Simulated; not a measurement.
Input (PBE/def2-TZVPD):

Input:
```yaml
crystal:
  periodic: [false, false, false]
  atoms:
    - {symbol: C, position_ang: [2.48900566, -0.45651242, -0.43119178]}
    - {symbol: C, position_ang: [1.56055818, -0.30381862, 0.75322182]}
    - {symbol: C, position_ang: [0.27686225, -0.06345365, 0.68936152]}
    - {symbol: C, position_ang: [-0.80659468, 0.15520372, -0.28291522]}
    - {symbol: C, position_ang: [-1.41873462, 1.55547360, -0.13536139]}
    - {symbol: C, position_ang: [-1.88287635, -0.93469919, -0.17816510]}
    - {symbol: H, position_ang: [1.95947863, -0.34156385, -1.37658166]}
    - {symbol: H, position_ang: [3.28736959, 0.28932043, -0.39334320]}
    - {symbol: H, position_ang: [2.96492195, -1.44064757, -0.42307971]}
    - {symbol: H, position_ang: [2.02924983, -0.40798632, 1.73108604]}
    - {symbol: H, position_ang: [-0.36060379, 0.08937279, -1.28919728]}
    - {symbol: H, position_ang: [-2.18877892, 1.71600346, -0.89253875]}
    - {symbol: H, position_ang: [-1.87772269, 1.66899859, 0.84850994]}
    - {symbol: H, position_ang: [-0.65878391, 2.32958581, -0.24506876]}
    - {symbol: H, position_ang: [-2.65435649, -0.78187269, -0.93547487]}
    - {symbol: H, position_ang: [-1.45206622, -1.92646328, -0.31822620]}
    - {symbol: H, position_ang: [-2.35803068, -0.90790797, 0.80421536]}
basis:
  gaussian:
    orbitals: def2-TZVPD
hamiltonian:
  xc: {name: PBE}
magnetization: {spin_polarized: true, initial_magnetization: 1}
output: {forces: true}
```

Output:

```
Functional definition: PBE
integrals: 0.28 GiB planned
1605 factors; their error is unknown
0.49 GiB of the device are held for the grids
1.96 GiB of device memory are held for the factors and their scratch space
mean field: 2.57 GiB planned
mean field evaluation 1: about -6371.1294 eV, gradient 6.6e1 eV
mean field evaluation 2: about -6334.6773 eV, gradient 1.0e2 eV
mean field evaluation 4: about -6391.9787 eV, gradient 1.0e1 eV
mean field evaluation 8: about -6392.4989 eV, gradient 1.8e-1 eV
mean field evaluation 16: about -6392.4243 eV, gradient 1.9e-3 eV
mean field -6392.42427488 eV, -234.9172591609 hartree, gradient 3.0e-5 eV, S^2 0.756891; 0 other end points of the search recorded, 0 dependent functions left out
the calculation of the forces begins
reference -6392.42433585 eV, -234.9172614015 hartree; 24, 23 occupied and 297, 298 virtual orbitals, 1605 factors
Total energy: -6392.42433585 eV, -234.9172614015 hartree
Atom 0 at     2.489006    -0.456512    -0.431192 Å, force    -0.116053     0.018874     0.160411 eV/Å
Atom 1 at     1.560558    -0.303819     0.753222 Å, force     0.370649    -0.066578    -0.145839 eV/Å
Atom 2 at     0.276862    -0.063454     0.689362 Å, force    -0.515790     0.097225    -0.063250 eV/Å
Atom 3 at    -0.806595     0.155204    -0.282915 Å, force    -0.066038     0.007342     0.288972 eV/Å
Atom 4 at    -1.418735     1.555474    -0.135361 Å, force     0.070459    -0.147696    -0.030284 eV/Å
Atom 5 at    -1.882876    -0.934699    -0.178165 Å, force     0.119111     0.113326    -0.025798 eV/Å
Atom 6 at     1.959479    -0.341564    -1.376582 Å, force    -0.129970     0.028455    -0.246069 eV/Å
Atom 7 at     3.287370     0.289320    -0.393343 Å, force     0.207588     0.179069     0.009100 eV/Å
Atom 8 at     2.964922    -1.440648    -0.423080 Å, force     0.129103    -0.242013     0.001862 eV/Å
Atom 9 at     2.029250    -0.407986     1.731086 Å, force     0.147405    -0.032319     0.281808 eV/Å
Atom 10 at    -0.360604     0.089373    -1.289197 Å, force     0.127630    -0.018902    -0.284334 eV/Å
Atom 11 at    -2.188779     1.716003    -0.892539 Å, force    -0.196492     0.043710    -0.191901 eV/Å
Atom 12 at    -1.877723     1.668999     0.848510 Å, force    -0.114443     0.030749     0.247923 eV/Å
Atom 13 at    -0.658784     2.329586    -0.245069 Å, force     0.185072     0.204932    -0.025053 eV/Å
Atom 14 at    -2.654356    -0.781873    -0.935475 Å, force    -0.197856     0.036391    -0.192026 eV/Å
Atom 15 at    -1.452066    -1.926463    -0.318226 Å, force     0.098995    -0.256881    -0.032991 eV/Å
Atom 16 at    -2.358031    -0.907908     0.804215 Å, force    -0.119370     0.004316     0.247468 eV/Å
Dipole moment:     0.030106    -0.002209    -0.197915 e Å
```

It need not be the lowest isomer of its formula.
